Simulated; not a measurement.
The numbers below are computed, except where a source is named.
Species: the chromium ion Cr+. Configuration: [Ar] 3d4 4s1 (not the ground configuration). Level of theory: scalar-relativistic Kohn-Sham, r2SCAN, spin-polarised, spherical densities, finite nucleus; open shells are filled with parallel spins first; meta-GGA in the generalised Kohn-Sham scheme; Fermi nuclear charge, rms radius 3.6452 fm (a radial shooting solver on a logarithmic mesh with Libxc functionals).

Normalised radial functions P(r) = r R(r), r in bohr:

r	3d up	4s up	4p up
0.006212	0.0000	0.0437	0.0016
0.008154	0.0001	0.0544	0.0027
0.0107	0.0001	0.0666	0.0044
0.01405	0.0003	0.0797	0.0073
0.01844	0.0006	0.0925	0.0118
0.0242	0.0012	0.1027	0.0189
0.03177	0.0026	0.1067	0.0296
0.0417	0.0054	0.0997	0.0450
0.05474	0.0112	0.0762	0.0661
0.07185	0.0223	0.0317	0.0925
0.09431	0.0431	-0.0333	0.1213
0.1238	0.0800	-0.1087	0.1453
0.1638	0.1438	-0.1716	0.1518
0.215	0.2393	-0.1827	0.1240
0.2822	0.3715	-0.1136	0.0509
0.3704	0.5320	0.0350	-0.0624
0.4862	0.6977	0.2096	-0.1847
0.6381	0.8278	0.3093	-0.2590
0.8376	0.8735	0.2424	-0.2284
1.099	0.8146	0.0020	-0.0756
1.443	0.6730	-0.3155	0.1596
1.894	0.4917	-0.5744	0.4045
2.486	0.3136	-0.6670	0.5731
3.263	0.1688	-0.5616	0.5881
4.284	0.0710	-0.3413	0.4492
5.623	0.0213	-0.1414	0.2429
7.38	0.0041	-0.0369	0.0901
9.687	0.0004	-0.0055	0.0227

3d up: eigenvalue -15.301 eV, 0 radial nodes, <r> = 1.26 bohr, 90 % of the charge inside 2.18 bohr. 4s up: eigenvalue -12.365 eV, 3 radial nodes at r = 0.0828, 0.350, 1.10 bohr, <r> = 2.84 bohr, 90 % of the charge inside 4.19 bohr. 4p up (empty): eigenvalue -7.354 eV, 2 radial nodes at r = 0.322, 1.21 bohr, <r> = 3.40 bohr, 90 % of the charge inside 5.03 bohr.

Timing: the run behind this needed 0.14 s of wall time on one thread (processor not recorded).
